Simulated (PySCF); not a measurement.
PySCF input file for Al(H)2(F)(NH3) (AlFH5N), SMILES N.[AlH2][F] (of its parts, which are bonded in the computed structure), neutral, multiplicity 1, HF/def2-TZVPD. Geometry optimised at B3LYP-D3(BJ)/def2-TZVP.

```python
import numpy as np
from pyscf import gto, scf, dft, lo
from pyscf.data import radii
from pyscf.prop.polarizability import rks as pol

mol = gto.M(
    atom='''
    Al    0.62060520   -0.32889858   -0.00000000
    H     1.40322253   -0.28474731    1.38098107
    H     1.40322254   -0.28474732   -1.38098105
    F    -0.79835182   -1.23661266    0.00000000
    N    -0.31460974    1.50268499    0.00000000
    H    -0.90950395    1.58475874   -0.82032123
    H     0.33212977    2.28637765   -0.00000000
    H    -0.90950394    1.58475875    0.82032121
    ''',
    basis='def2-TZVPD',
    charge=0,
    spin=0,
    symmetry=True,
    max_memory=1600,
    verbose=4,
)
mf = scf.RHF(mol).density_fit(auxbasis='def2-universal-jkfit')
mf.conv_tol = 1e-10
mf.max_cycle = 100
mf.kernel()
mf.analyze()

# [left out here: the lines that compute and print the populations, bond orders and multipoles]
```

Output:

```
[...]
MO #77 (A' #51), energy= 0.966442659051012 occ= 0
MO #78 (A' #52), energy= 0.986656515740035 occ= 0
MO #79 (A' #53), energy= 1.06352191910646 occ= 0
MO #80 (A" #27), energy= 1.10032846829319 occ= 0
MO #81 (A" #28), energy= 1.12029852500401 occ= 0
MO #82 (A' #54), energy= 1.12048246447686 occ= 0
MO #83 (A' #55), energy= 1.13496353846761 occ= 0
MO #84 (A" #29), energy= 1.13913798394806 occ= 0
MO #85 (A" #30), energy= 1.20150580710866 occ= 0
MO #86 (A' #56), energy= 1.22692540136613 occ= 0
MO #87 (A' #57), energy= 1.26957184522251 occ= 0
MO #88 (A" #31), energy= 1.30208442100336 occ= 0
MO #89 (A' #58), energy= 1.33393863072541 occ= 0
MO #90 (A' #59), energy= 1.35161793226459 occ= 0
MO #91 (A' #60), energy= 1.4391860185786 occ= 0
MO #92 (A' #61), energy= 1.44543108970482 occ= 0
MO #93 (A" #32), energy= 1.44959607127761 occ= 0
MO #94 (A' #62), energy= 1.54991290718363 occ= 0
MO #95 (A" #33), energy= 1.55549404668248 occ= 0
MO #96 (A" #34), energy= 1.60863783850562 occ= 0
MO #97 (A' #63), energy= 1.63696881977471 occ= 0
MO #98 (A' #64), energy= 1.69389592627743 occ= 0
MO #99 (A' #65), energy= 1.76371681531326 occ= 0
MO #100 (A" #35), energy= 1.86525463528865 occ= 0
MO #101 (A" #36), energy= 2.0903787006068 occ= 0
MO #102 (A' #66), energy= 2.10035984937191 occ= 0
MO #103 (A' #67), energy= 2.12526670106235 occ= 0
MO #104 (A" #37), energy= 2.22215313348734 occ= 0
MO #105 (A' #68), energy= 2.23938816810481 occ= 0
MO #106 (A' #69), energy= 2.356856650917 occ= 0
MO #107 (A" #38), energy= 2.37010118042468 occ= 0
MO #108 (A' #70), energy= 2.45624865335829 occ= 0
MO #109 (A" #39), energy= 2.46432301509263 occ= 0
MO #110 (A' #71), energy= 2.53353070527325 occ= 0
MO #111 (A' #72), energy= 2.54831330008912 occ= 0
MO #112 (A" #40), energy= 2.61358900784583 occ= 0
MO #113 (A' #73), energy= 2.65324183944487 occ= 0
MO #114 (A" #41), energy= 2.6729300584671 occ= 0
MO #115 (A' #74), energy= 2.68651018379254 occ= 0
MO #116 (A" #42), energy= 2.69539686700737 occ= 0
MO #117 (A' #75), energy= 2.73522563704129 occ= 0
MO #118 (A" #43), energy= 2.74571972580431 occ= 0
MO #119 (A' #76), energy= 2.74715782149728 occ= 0
MO #120 (A' #77), energy= 2.86223634460919 occ= 0
MO #121 (A" #44), energy= 2.86595103538643 occ= 0
MO #122 (A' #78), energy= 3.05614380957033 occ= 0
MO #123 (A' #79), energy= 3.06331995838808 occ= 0
MO #124 (A" #45), energy= 3.069819109849 occ= 0
MO #125 (A' #80), energy= 3.08807040825929 occ= 0
MO #126 (A' #81), energy= 3.13807543520572 occ= 0
MO #127 (A' #82), energy= 3.30910070058436 occ= 0
MO #128 (A" #46), energy= 3.32740385457377 occ= 0
MO #129 (A' #83), energy= 3.43029051599696 occ= 0
MO #130 (A" #47), energy= 3.59485654329987 occ= 0
MO #131 (A' #84), energy= 3.62006044978086 occ= 0
MO #132 (A" #48), energy= 4.0232750952755 occ= 0
MO #133 (A' #85), energy= 4.02864946882934 occ= 0
MO #134 (A' #86), energy= 4.34221578095035 occ= 0
MO #135 (A' #87), energy= 4.43440283653275 occ= 0
MO #136 (A" #49), energy= 4.65646803639058 occ= 0
MO #137 (A' #88), energy= 4.6674535640031 occ= 0
MO #138 (A" #50), energy= 4.74885088331452 occ= 0
MO #139 (A' #89), energy= 4.75672483133776 occ= 0
MO #140 (A' #90), energy= 5.16686360388872 occ= 0
MO #141 (A" #51), energy= 5.16801487262253 occ= 0
MO #142 (A" #52), energy= 5.29370147308338 occ= 0
MO #143 (A' #91), energy= 5.30554391101824 occ= 0
MO #144 (A' #92), energy= 5.32265976260109 occ= 0
MO #145 (A" #53), energy= 5.78272387750968 occ= 0
MO #146 (A' #93), energy= 5.78387105262035 occ= 0
MO #147 (A' #94), energy= 6.1970723309738 occ= 0
MO #148 (A" #54), energy= 7.47471392873602 occ= 0
MO #149 (A' #95), energy= 7.47571819427096 occ= 0
MO #150 (A" #55), energy= 7.48485456556421 occ= 0
MO #151 (A' #96), energy= 7.49817379950902 occ= 0
MO #152 (A' #97), energy= 7.52985042827945 occ= 0
MO #153 (A' #98), energy= 7.53738605512626 occ= 0
MO #154 (A" #56), energy= 7.53757269084074 occ= 0
MO #155 (A' #99), energy= 8.61164202408493 occ= 0
MO #156 (A" #57), energy= 9.17513747657926 occ= 0
MO #157 (A' #100), energy= 9.19022847866869 occ= 0
MO #158 (A" #58), energy= 9.25221359059511 occ= 0
MO #159 (A' #101), energy= 9.27303650587742 occ= 0
MO #160 (A' #102), energy= 9.47785254355774 occ= 0
MO #161 (A" #59), energy= 10.196547530118 occ= 0
MO #162 (A' #103), energy= 10.3297369705382 occ= 0
MO #163 (A' #104), energy= 10.4281850461817 occ= 0
MO #164 (A' #105), energy= 33.2698298419001 occ= 0
MO #165 (A' #106), energy= 59.0424379959363 occ= 0
 ** Mulliken pop on meta-lowdin orthogonal AOs  **
 ** Mulliken pop  **
pop of  0 Al 1s           1.99998
pop of  0 Al 2s           1.99953
pop of  0 Al 3s           0.77803
pop of  0 Al 4s           0.00278
pop of  0 Al 5s           0.00009
pop of  0 Al 6s           0.00023
pop of  0 Al 2px          1.99999
pop of  0 Al 2py          1.99999
pop of  0 Al 2pz          1.99999
pop of  0 Al 3px          0.37386
pop of  0 Al 3py          0.21811
pop of  0 Al 3pz          0.71961
pop of  0 Al 4px          0.00616
pop of  0 Al 4py          0.00370
pop of  0 Al 4pz          0.00533
pop of  0 Al 5px          0.00043
pop of  0 Al 5py          0.00030
pop of  0 Al 5pz          0.00067
pop of  0 Al 6px          0.00043
pop of  0 Al 6py          0.00021
pop of  0 Al 6pz          0.00019
pop of  0 Al 3dxy         0.00514
pop of  0 Al 3dyz         0.00174
pop of  0 Al 3dz^2        0.00763
pop of  0 Al 3dxz         0.01211
pop of  0 Al 3dx2-y2      0.00642
pop of  0 Al 4dxy         0.00088
pop of  0 Al 4dyz         0.00020
pop of  0 Al 4dz^2        0.00078
pop of  0 Al 4dxz         0.00065
pop of  0 Al 4dx2-y2      0.00041
pop of  0 Al 5dxy         0.00136
pop of  0 Al 5dyz         0.00057
pop of  0 Al 5dz^2        0.00120
pop of  0 Al 5dxz         0.00140
pop of  0 Al 5dx2-y2      0.00141
pop of  0 Al 4f-3         0.00022
pop of  0 Al 4f-2         0.00049
pop of  0 Al 4f-1         0.00012
pop of  0 Al 4f+0         0.00036
pop of  0 Al 4f+1         0.00070
pop of  0 Al 4f+2         0.00045
pop of  0 Al 4f+3         0.00110
pop of  1 H 1s            1.22856
pop of  1 H 2s            0.00046
pop of  1 H 3s            0.00217
pop of  1 H 2px           0.00116
pop of  1 H 2py           0.00028
pop of  1 H 2pz           0.00221
pop of  1 H 3px           0.00088
pop of  1 H 3py           0.00034
pop of  1 H 3pz           0.00089
pop of  2 H 1s            1.22856
pop of  2 H 2s            0.00046
pop of  2 H 3s            0.00217
pop of  2 H 2px           0.00116
pop of  2 H 2py           0.00028
pop of  2 H 2pz           0.00221
pop of  2 H 3px           0.00088
pop of  2 H 3py           0.00034
pop of  2 H 3pz           0.00089
pop of  3 F 1s            1.99999
pop of  3 F 2s            1.84249
pop of  3 F 3s            0.00106
pop of  3 F 4s            0.00071
pop of  3 F 5s            0.00075
pop of  3 F 6s            0.00045
pop of  3 F 2px           1.89899
pop of  3 F 2py           1.92798
pop of  3 F 2pz           1.94831
pop of  3 F 3px           0.00211
pop of  3 F 3py           0.00230
pop of  3 F 3pz           0.00607
pop of  3 F 4px           0.00236
pop of  3 F 4py           0.00184
pop of  3 F 4pz           0.00203
pop of  3 F 5px           0.00036
pop of  3 F 5py           0.00044
pop of  3 F 5pz           0.00063
pop of  3 F 3dxy          0.00239
pop of  3 F 3dyz          0.00051
pop of  3 F 3dz^2         0.00093
pop of  3 F 3dxz          0.00086
pop of  3 F 3dx2-y2       0.00162
pop of  3 F 4dxy          0.00071
pop of  3 F 4dyz          0.00022
pop of  3 F 4dz^2         0.00038
pop of  3 F 4dxz          0.00021
pop of  3 F 4dx2-y2       0.00045
pop of  3 F 5dxy          0.00023
pop of  3 F 5dyz          0.00006
pop of  3 F 5dz^2         0.00024
pop of  3 F 5dxz          0.00002
pop of  3 F 5dx2-y2       0.00014
pop of  3 F 4f-3          0.00005
pop of  3 F 4f-2          0.00001
pop of  3 F 4f-1          0.00001
pop of  3 F 4f+0          0.00001
pop of  3 F 4f+1          0.00002
pop of  3 F 4f+2          0.00000
pop of  3 F 4f+3          0.00002
pop of  4 N 1s            1.99999
pop of  4 N 2s            1.33040
pop of  4 N 3s            0.00104
pop of  4 N 4s            0.00267
pop of  4 N 5s            0.00060
pop of  4 N 6s            0.00008
pop of  4 N 2px           1.34958
pop of  4 N 2py           1.53132
pop of  4 N 2pz           1.26617
pop of  4 N 3px           0.00215
pop of  4 N 3py           0.00344
pop of  4 N 3pz           0.00065
pop of  4 N 4px           0.00115
pop of  4 N 4py           0.00173
pop of  4 N 4pz           0.00104
pop of  4 N 3dxy          0.00144
pop of  4 N 3dyz          0.00025
pop of  4 N 3dz^2         0.00099
pop of  4 N 3dxz          0.00253
pop of  4 N 3dx2-y2       0.00063
pop of  4 N 4dxy          0.00031
pop of  4 N 4dyz          0.00005
pop of  4 N 4dz^2         0.00024
pop of  4 N 4dxz          0.00051
pop of  4 N 4dx2-y2       0.00026
pop of  4 N 5dxy          0.00083
pop of  4 N 5dyz          0.00009
pop of  4 N 5dz^2         0.00054
pop of  4 N 5dxz          0.00114
pop of  4 N 5dx2-y2       0.00049
pop of  4 N 4f-3          0.00010
pop of  4 N 4f-2          0.00000
pop of  4 N 4f-1          0.00002
pop of  4 N 4f+0          0.00001
pop of  4 N 4f+1          0.00115
pop of  4 N 4f+2          0.00005
pop of  4 N 4f+3          0.00041
pop of  5 H 1s            0.72728
pop of  5 H 2s            0.00400
pop of  5 H 3s            0.00339
pop of  5 H 2px           0.00080
pop of  5 H 2py           0.00066
pop of  5 H 2pz           0.00137
pop of  5 H 3px           0.00042
pop of  5 H 3py           0.00047
pop of  5 H 3pz           0.00047
pop of  6 H 1s            0.72981
pop of  6 H 2s            0.00408
pop of  6 H 3s            0.00337
pop of  6 H 2px           0.00141
pop of  6 H 2py           0.00147
pop of  6 H 2pz           0.00005
pop of  6 H 3px           0.00042
pop of  6 H 3py           0.00012
pop of  6 H 3pz           0.00064
pop of  7 H 1s            0.72728
pop of  7 H 2s            0.00400
pop of  7 H 3s            0.00339
pop of  7 H 2px           0.00080
pop of  7 H 2py           0.00066
pop of  7 H 2pz           0.00137
pop of  7 H 3px           0.00042
pop of  7 H 3py           0.00047
pop of  7 H 3pz           0.00047
 [note: PySCF takes these on meta-Lowdin orbitals]
 ** Mulliken atomic charges  **
charge of    0Al =      0.84507
charge of    1H =     -0.23696
charge of    2H =     -0.23696
charge of    3F =     -0.64797
charge of    4N =     -0.50405
charge of    5H =      0.26113
charge of    6H =      0.25862
charge of    7H =      0.26113
Dipole moment(X, Y, Z, Debye): -1.37872,  5.63754, -0.00000
Mulliken charges [ 0.5648 -0.2047 -0.2047 -0.4888 -0.5894  0.3056  0.3114  0.3056] spin [0. 0. 0. 0. 0. 0. 0. 0.]
lowdin charges [ 0.2704 -0.1236 -0.1236 -0.3439  0.057   0.0892  0.0853  0.0892] spin [0. 0. 0. 0. 0. 0. 0. 0.]
meta_lowdin charges [ 0.8451 -0.237  -0.237  -0.648  -0.5041  0.2611  0.2586  0.2611] spin [0. 0. 0. 0. 0. 0. 0. 0.]
IAO charges [ 1.0341 -0.3037 -0.3037 -0.6671 -0.6442  0.2956  0.2935  0.2956] spin [0. 0. 0. 0. 0. 0. 0. 0.]
bond order Al1-H2: Mayer 0.921, Wiberg (Lowdin) 0.848
bond order Al1-H3: Mayer 0.921, Wiberg (Lowdin) 0.848
bond order Al1-F4: Mayer 0.802, Wiberg (Lowdin) 1.627
bond order H2-F4: Mayer 0.004, Wiberg (Lowdin) 0.117
bond order H3-F4: Mayer 0.004, Wiberg (Lowdin) 0.117
bond order Al1-N5: Mayer 0.665, Wiberg (Lowdin) 0.752
bond order F4-N5: Mayer -0.024, Wiberg (Lowdin) 0.135
bond order N5-H6: Mayer 0.917, Wiberg (Lowdin) 1.010
bond order N5-H7: Mayer 0.892, Wiberg (Lowdin) 1.016
bond order H6-H7: Mayer 0.020, Wiberg (Lowdin) 0.108
bond order N5-H8: Mayer 0.917, Wiberg (Lowdin) 1.010
bond order H6-H8: Mayer 0.021, Wiberg (Lowdin) 0.106
bond order H7-H8: Mayer 0.020, Wiberg (Lowdin) 0.108
dipole / D [-1.3787  5.6375 -0.    ] traceless quadrupole (Buckingham) / D A [[-4.7533 -5.7656  0.    ]
 [-5.7656  9.164  -0.    ]
 [ 0.     -0.     -4.4108]]
ESP charges [ 1.0454 -0.3761 -0.3761 -0.5234 -0.8336  0.3636  0.3366  0.3636]
Isotropic polarizability 36.7260175778
Polarizability anisotropy 1.75964764964
 [note: PySCF takes this from the diagonal elements alone; in these axes xy = -1.6456 bohr^3, so the true anisotropy is larger]
```

The run converged.
